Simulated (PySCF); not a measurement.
**¹⁷O chemical shifts**

Computational details: shielding tensors at PBE0/pcSseg-1 (GIAO), structure optimised with GFN2-xTB, in PySCF 2.14 (equivalent nuclei averaged, non-relativistic Hamiltonian, no solvent, one conformer).

Shieldings were converted by a linear fit to measured shifts: ¹⁷O: δ = 266.70 − 0.911σ (rms 10.7 ppm, 155 shifts, 12.2 ppm with the 3 outliers that the fit left out vs liquid water, solution or neat liquid). Occasional misses reach two or three times the rms, and more in compound classes unlike the fitted ones.

(1) Give the ¹⁷O shifts of `O=C1OCC=C1O[SiH2]F`.

(2) Match the shifts 484.3, 422.1, 385.4, 17.8, -30.0 ppm to `CC(=O)N/C=C/C#N`, `CC#C[Si@@]1(O)CC[SiH2]N1`, `NCC#C/C=N\C=O`, `O=C(Cl)c1ccc(C(F)(F)F)cc1`, `C=CC[C@H](C#N)[SiH2]O[SiH3]`.

## Answers

(1) 
```
                                               compound                 environment  δ (ppm)
[O:1]=[C:2]1[O:3][CH2:4][CH:5]=[C:6]1[O:7][SiH2:8][F:9]   O1: ester carbonyl oxygen    299.5
[O:1]=[C:2]1[O:3][CH2:4][CH:5]=[C:6]1[O:7][SiH2:8][F:9]     O3: ester alkoxy oxygen    149.9
[O:1]=[C:2]1[O:3][CH2:4][CH:5]=[C:6]1[O:7][SiH2:8][F:9]  O7: oxygen bonded to C, Si     61.5
```

(2) 484.3: O=C(Cl)c1ccc(C(F)(F)F)cc1 (carbonyl oxygen); 422.1: NCC#C/C=N\C=O (amide-type carbonyl oxygen); 385.4: CC(=O)N/C=C/C#N (amide-type carbonyl oxygen); 17.8: CC#C[Si@@]1(O)CC[SiH2]N1 (oxygen bonded to Si, H); -30.0: C=CC[C@H](C#N)[SiH2]O[SiH3] (oxygen bonded to 2 Si).

In solution the two oxygens of a carboxylic acid give one averaged line by proton exchange, and hydrogen bonding shields acid and N–H amide carbonyl oxygens by tens of ppm; neither is in these numbers.

Time and hardware: 6 timed runs behind this (PBE0/pcSseg-1 NMR shielding; inputs of 14 to 20 atoms) took 21 s to 2.8 min of wall time each (median 52 s), on one thread of Arm Neoverse N1 or Arm Neoverse V1 (where recorded). Some hosts were shared with other jobs, which can slow a run.
